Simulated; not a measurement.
All-electron atom: Md31+ in [Xe] 4f14 5d2. Method: non-relativistic Kohn-Sham, PBE, spin-polarised, spherical densities, point nucleus; open shells are filled with parallel spins first (spin-orbit coupling, left out, can overturn this in heavy ions); relativity is left out, which matters for an element this heavy; computed with a radial shooting solver on a logarithmic mesh with Libxc functionals.

Radial electron density D(r) = 4 pi r^2 rho(r):

| r (bohr) | D(r) (e/bohr) | spin D(r) |
|---|---|---|
| 0.000647 | 3.445 | -0.0000161 |
| 0.0007354 | 4.371 | -0.0000204 |
| 0.0008425 | 5.615 | -0.0000262 |
| 0.0009576 | 7.086 | -0.0000331 |
| 0.001097 | 9.043 | -0.0000422 |
| 0.001247 | 11.33 | -0.0000529 |
| 0.001417 | 14.14 | -0.0000661 |
| 0.001624 | 17.81 | -0.0000832 |
| 0.001845 | 22.00 | -0.000103 |
| 0.002114 | 27.35 | -0.000128 |
| 0.002403 | 33.33 | -0.000156 |
| 0.002753 | 40.77 | -0.000190 |
| 0.003129 | 48.83 | -0.000228 |
| 0.003556 | 57.89 | -0.000269 |
| 0.004074 | 68.50 | -0.000318 |
| 0.00463 | 79.17 | -0.000366 |
| 0.005305 | 90.85 | -0.000417 |
| 0.006029 | 101.7 | -0.000459 |
| 0.006908 | 112.3 | -0.000490 |
| 0.007851 | 120.8 | -0.000489 |
| 0.008923 | 127.1 | -0.000431 |
| 0.01022 | 131.0 | -0.000249 |
| 0.01162 | 131.7 | 0.000142 |
| 0.01331 | 129.9 | 0.00102 |
| 0.01513 | 126.8 | 0.00266 |
| 0.01733 | 123.7 | 0.00605 |
| 0.0197 | 123.3 | 0.0120 |
| 0.02239 | 126.9 | 0.0228 |
| 0.02565 | 136.5 | 0.0429 |
| 0.02916 | 150.3 | 0.0748 |
| 0.0334 | 167.3 | 0.129 |
| 0.03796 | 181.4 | 0.207 |
| 0.04349 | 190.0 | 0.325 |
| 0.04943 | 189.4 | 0.468 |
| 0.05618 | 181.5 | 0.631 |
| 0.06437 | 170.5 | 0.797 |
| 0.07316 | 164.6 | 0.898 |
| 0.08382 | 168.0 | 0.885 |
| 0.09526 | 178.5 | 0.724 |
| 0.1091 | 188.3 | 0.418 |
| 0.124 | 186.5 | 0.116 |
| 0.141 | 170.6 | -0.0158 |
| 0.1615 | 146.3 | 0.207 |
| 0.1836 | 130.1 | 0.763 |
| 0.2103 | 129.3 | 1.44 |
| 0.239 | 138.5 | 1.73 |
| 0.2739 | 142.1 | 1.37 |
| 0.3113 | 127.9 | 0.571 |
| 0.3538 | 98.97 | -0.00300 |
| 0.4053 | 66.53 | 0.386 |
| 0.4606 | 46.12 | 1.81 |
| 0.5278 | 36.21 | 3.67 |
| 0.5998 | 30.91 | 4.68 |
| 0.6872 | 23.25 | 4.33 |
| 0.781 | 14.30 | 3.03 |
| 0.8877 | 6.803 | 1.61 |
| 1.017 | 2.265 | 0.607 |
| 1.156 | 0.5842 | 0.178 |
| 1.324 | 0.09472 | 0.0334 |
| 1.505 | 0.01151 | 0.00469 |
| 1.724 | 0.0007690 | 0.000366 |

D(r) has 4 maxima, at r = 0.0113, 0.0460, 0.115, 0.265 bohr, and minima at 0.0189, 0.0749, 0.197 bohr, inside which lie 1.90, 11.35, 31.23 electrons.

The run behind this took 0.22 s of wall time on one thread (processor not recorded).
